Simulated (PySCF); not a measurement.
Spectrum to structure. Computed with PySCF, TDDFT PBE0/def2-SVPD, vertical, gas phase, core orbitals frozen in the response. Geometries: GFN2-xTB, one conformer each.

| state | E (eV) | λ (nm) | f |
| --- | --- | --- | --- |
| S1 | 5.84 | 212.2 | 0.0057 |
| S2 | 7.46 | 166.1 | 0.028 |
| S3 | 7.64 | 162.4 | 0.060 |
| S4 | 7.79 | 159.1 | 0.019 |
| S5 | 7.84 | 158.1 | 0.012 |
| S6 | 7.97 | 155.6 | 0.030 |

**Question.** Which candidate is it? All have the formula C6H9NO2.
A. `CCCOC(=O)CC#N`
B. `[H]/N=C\[C@H]1COCCC1=O`
C. `C=CNC(=O)/C=C/OC`

**Answer.** A. Its S1, at 5.84 eV, is the highest among the candidates; the nearest of the others has S1 at 4.86 eV. S1 is HOMO→LUMO (91%). Löwdin shares by element: HOMO oxygen 65%, carbon 16% or more (atoms not listed hold the other 18%); LUMO carbon 40% or more, oxygen 38% (atoms not listed hold the other 23%). At the same level the other candidates give, for their lowest levels:
- `[H]/N=C\[C@H]1COCCC1=O`: 4.28 eV (f 0.000); 5.00 eV (f 0.002); 5.55 eV (f 0.007); 6.05 eV (f 0.019); 6.14 eV (f 0.010); T1 3.72 eV; HOMO -7.28, LUMO -1.05 eV
- `C=CNC(=O)/C=C/OC`: 4.86 eV (f 0.000); 5.01 eV (f 0.521); 5.69 eV (f 0.312); 5.85 eV (f 0.004); 6.51 eV (f 0.004); T1 3.60 eV; HOMO -6.58, LUMO -1.00 eV

Shape of the structure used: `[CH3:1][CH2:2][CH2:3][O:4][C:5](=[O:6])[CH2:7][C:8]#[N:9]`: C1–C2–C3–O4 -177°, C2–C3–O4–C5 -82°, C3–O4–C5–O6 0°, O4–C5–C7–C8 77°.
Triplets come from the Tamm–Dancoff approximation.

Timing: 3 timed runs behind this (TDDFT PBE0/def2-SVPD; inputs of 18 atoms) took 56 to 95 s of wall time each, on one thread of various Arm Neoverse and Intel Xeon processors. The hosts were shared with other jobs.
